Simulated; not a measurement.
H2ISi, charge +1, singlet, geometry from GFN2-xTB (a state made from the parent by changing its charge) (core potentials on I); WB97X/def2-SVPD.

The input:
Input:
```yaml
crystal:
  periodic: [false, false, false]
  atoms:
    - {symbol: Si, position_ang: [-1.82000623, 0.04632075, -0.02382735]}
    - {symbol: I, position_ang: [0.57599065, -0.01465946, 0.00754081]}
    - {symbol: H, position_ang: [-2.49146625, 1.33625566, -0.02296859]}
    - {symbol: H, position_ang: [-2.55595083, -1.20779449, -0.04311171]}
basis:
  gaussian:
    orbitals: def2-SVPD
hamiltonian:
  xc: {name: wB97X}
total_charge: 1
accuracy: high
```

It wrote (shortened):

```
Functional definition: wB97X
1527 factors; integrals over basis functions are off by at most 4.0e-9 eV
426 factors; integrals over basis functions are off by at most 1.8e-9 eV
mean field evaluation 1: about -16000.2629 eV, gradient 1.7e1 eV
mean field evaluation 2: about -16000.7047 eV, gradient 1.4e1 eV
mean field evaluation 4: about -16001.2740 eV, gradient 8.7e-1 eV
mean field evaluation 8: about -16001.3147 eV, gradient 1.6e-2 eV
mean field evaluation 16: about -16001.3147 eV, gradient 1.7e-5 eV
mean field -16001.31465717 eV, -588.0374675704 hartree, gradient 3.1e-8 eV, S^2 0.000000; 0 other end points of the search recorded, 0 dependent functions left out
reference -16001.31465374 eV, -588.0374674442 hartree; 20, 20 occupied and 55, 55 virtual orbitals, 1527 factors
Total energy: -16001.31465374 eV, -588.0374674442 hartree
```
